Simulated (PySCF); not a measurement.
Field gradients from PBE0/pcSseg-1 densities (PySCF, non-relativistic) at GFN2-xTB geometries, isolated species, one conformer each; χzz is the principal value of largest magnitude, with Q(14N) = 0.02044 b, Q(17O) = −0.0256 b, Q(35Cl) = −0.0817 b. GFN2-xTB bond lengths can be off by several hundredths of an ångström, more for odd bonds, and the gradients follow them. With so small a basis the couplings can be 20 % off.

Task: Rank these 14N sites by the size of the quadrupole coupling, smallest first.
A. N5 (pyrrole-type nitrogen) in `[N:1]#[C:2][c:3]1[n:4][n:5]([SiH3:6])[cH:7][p:8]1`
B. N7 (pyrrole-type nitrogen) in `[CH3:1][CH2:2][c:3]1[n:4][cH:5][cH:6][n:7]1[CH3:8]`
C. The nitrile nitrogen of `C=CC(=C)[C@@](C)(F)C#N`
D. The imine nitrogen of `C=C(/C=C1/CC=N1)CF`
E. The nitrogen bound to a carbonyl carbon of `NC(=O)[Si@H]1CCO1`
F. N6 (pyrrole-type nitrogen) in `[Cl:1][c:2]1[cH:3][cH:4][c:5](-[n:6]2[n:7][cH:8][cH:9][n:10]2)[cH:11][cH:12]1`

Result: A (2.548 MHz), B (3.091 MHz), F (3.333 MHz), E (4.243 MHz), C (4.827 MHz), D (5.204 MHz).

Task: These 17O couplings (χzz in MHz, η) are listed in rising order: (-11.68, 0.64); (-10.54, 0.75); (-6.467, 0.22); (9.247, 0.34); (9.640, 0.41); (12.29, 0.50). Assign them to: the carbonyl oxygen of `O=C(Cl)C1=CCCC1`; O5 (oxygen singly bound to a carbonyl carbon) in `[CH3:1][C@H:2]([C:3]#[N:4])[O:5][C:6](=[O:7])[O-:8]`; O1 (aldehyde oxygen) in `[O:1]=[CH:2][c:3]1[cH:4][cH:5][c:6]([C:7](=[O:8])[Cl:9])[o:10]1`; O9 (acid hydroxyl oxygen) in `[CH3:1][C@@:2]([S-:3])([CH2:4][C:5]#[N:6])[C:7](=[O:8])[OH:9]`; the siloxane oxygen of `[SiH3]O[SiH]1NCCN1`; the carbonyl oxygen of `Cc1cc(C(=O)F)ccc1Cl`.

Result: -11.68 MHz, η 0.64: O5 (oxygen singly bound to a carbonyl carbon) in `[CH3:1][C@H:2]([C:3]#[N:4])[O:5][C:6](=[O:7])[O-:8]`; -10.54 MHz, η 0.75: O9 (acid hydroxyl oxygen) in `[CH3:1][C@@:2]([S-:3])([CH2:4][C:5]#[N:6])[C:7](=[O:8])[OH:9]`; -6.467 MHz, η 0.22: the siloxane oxygen of `[SiH3]O[SiH]1NCCN1`; 9.247 MHz, η 0.34: the carbonyl oxygen of `Cc1cc(C(=O)F)ccc1Cl`; 9.640 MHz, η 0.41: the carbonyl oxygen of `O=C(Cl)C1=CCCC1`; 12.29 MHz, η 0.50: O1 (aldehyde oxygen) in `[O:1]=[CH:2][c:3]1[cH:4][cH:5][c:6]([C:7](=[O:8])[Cl:9])[o:10]1`.

Task: Rank these 35Cl sites by the size of the quadrupole coupling, smallest first.
A. The chlorine bonded to C of `O=Cc1ccc(C(=O)Cl)o1`
B. The chlorine bonded to C of `O=C(Cl)C1=CCCC1`
C. The aryl chlorine of `Clc1ccc(-n2nccn2)cc1`

Result: B (62.25 MHz), A (65.28 MHz), C (74.92 MHz).

All sites together:

```tsv
nucleus	site	Vzz (au)	η	χzz (MHz)
14N	N6 (pyrrole-type nitrogen) in [Cl:1][c:2]1[cH:3][cH:4][c:5](-[n:6]2[n:7][cH:8][cH:9][n:10]2)[cH:11][cH:12]1	-0.694	0.50	-3.333
14N	N7 (pyrrole-type nitrogen) in [CH3:1][CH2:2][c:3]1[n:4][cH:5][cH:6][n:7]1[CH3:8]	-0.643	0.30	-3.091
14N	the imine nitrogen of C=C(/C=C1/CC=N1)CF	-1.084	0.46	-5.204
14N	the nitrile nitrogen of C=CC(=C)[C@@](C)(F)C#N	-1.005	0.14	-4.827
14N	the nitrogen bound to a carbonyl carbon of NC(=O)[Si@H]1CCO1	-0.883	0.08	-4.243
14N	N5 (pyrrole-type nitrogen) in [N:1]#[C:2][c:3]1[n:4][n:5]([SiH3:6])[cH:7][p:8]1	0.530	0.42	2.548
17O	the carbonyl oxygen of O=C(Cl)C1=CCCC1	-1.603	0.41	9.640
17O	O5 (oxygen singly bound to a carbonyl carbon) in [CH3:1][C@H:2]([C:3]#[N:4])[O:5][C:6](=[O:7])[O-:8]	1.942	0.64	-11.68
17O	O1 (aldehyde oxygen) in [O:1]=[CH:2][c:3]1[cH:4][cH:5][c:6]([C:7](=[O:8])[Cl:9])[o:10]1	-2.043	0.50	12.29
17O	O9 (acid hydroxyl oxygen) in [CH3:1][C@@:2]([S-:3])([CH2:4][C:5]#[N:6])[C:7](=[O:8])[OH:9]	1.753	0.75	-10.54
17O	the siloxane oxygen of [SiH3]O[SiH]1NCCN1	1.075	0.22	-6.467
17O	the carbonyl oxygen of Cc1cc(C(=O)F)ccc1Cl	-1.537	0.34	9.247
35Cl	the aryl chlorine of Clc1ccc(-n2nccn2)cc1	3.903	0.09	-74.92
35Cl	the chlorine bonded to C of O=C(Cl)C1=CCCC1	3.243	0.25	-62.25
35Cl	the chlorine bonded to C of O=Cc1ccc(C(=O)Cl)o1	3.401	0.30	-65.28
```

Time and hardware: 12 timed runs behind this (PBE0/pcSseg-1 NMR shielding; inputs of 12 to 18 atoms) needed 16 s to 1.8 min of wall time each (median 31 s), on one thread of various Arm Neoverse and Intel Xeon processors (where recorded). Some hosts were shared with other jobs.
